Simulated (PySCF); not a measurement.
Task: Give a PBE0-D3(BJ)/def2-SVP geometry of `C1C=C([C@@H](C1)OC)C(F)F`.

Result: 
```
atom  x, y, z in Å
C1     2.588    0.598   -0.392
O2     1.224    0.770   -0.626
C3     0.396    0.047    0.247
C4     0.323   -1.465   -0.041
C5    -1.152   -1.853    0.153
C6    -1.874   -0.544    0.028
C7    -1.030    0.489    0.074
C8    -1.373    1.936    0.020
F9    -1.005    2.540    1.182
F10   -2.702    2.117   -0.136
H11    2.863    0.865    0.648
H12    2.920   -0.442   -0.577
H13    3.133    1.260   -1.079
H14    0.719    0.247    1.293
H15    0.606   -1.595   -1.098
H16    1.013   -2.065    0.570
H17   -1.331   -2.288    1.154
H18   -1.501   -2.607   -0.571
H19   -2.958   -0.449   -0.057
H20   -0.847    2.453   -0.802
```

Any rigid rotation of these coordinates is as good. Atoms count from 1 in this order. The 6 C–C bonds span 1.335 Å (C6=C7, drawn double) to 1.541 Å (C3–C4, drawn single), a spread of 0.206 Å. The 5-membered ring C3–C4–C5–C6–C7 has internal angles of 102.8° to 112.1°; it is puckered, 0.09 Å rms from its mean plane, widest ring torsion 20°. O2 (ether oxygen) is bent (angle 114.1°). Of the pairs four or more bonds apart, F10···H19 is among the closest relative to their van der Waals radii: 2.58 Å, 97 % of the sum of Bondi's values.

Bonds between heavy atoms (Å): C1–O2 1.395, O2–C3 1.403, C3–C4 1.541, C4–C5 1.538, C5–C6 1.500, C6=C7 1.335, C7–C8 1.488, C8–F9 1.360, C8–F10 1.351, C3–C7 1.503.

Method: PBE0-D3(BJ)/def2-SVP geometry optimisation, gas phase in PySCF.

Point group: C1 (no symmetry element, even within 0.4 Å). No PBE0-D3(BJ)/def2-SVP frequencies stand behind this structure, so it isn't proved a minimum. One conformer, not necessarily the lowest (C1–O2–C3–C4 -75°, C6–C7–C8–F9 117°, O2–C3–C4–C5 -139°, C3–C4–C5–C6 20°, C4–C5–C6–C7 -13°, O2–C3–C7–C6 136°).

The PBE0-D3(BJ)/def2-SVP geometry optimisation behind this (20 atoms in its input) took 6.1 min of wall time on one thread (processor not recorded).
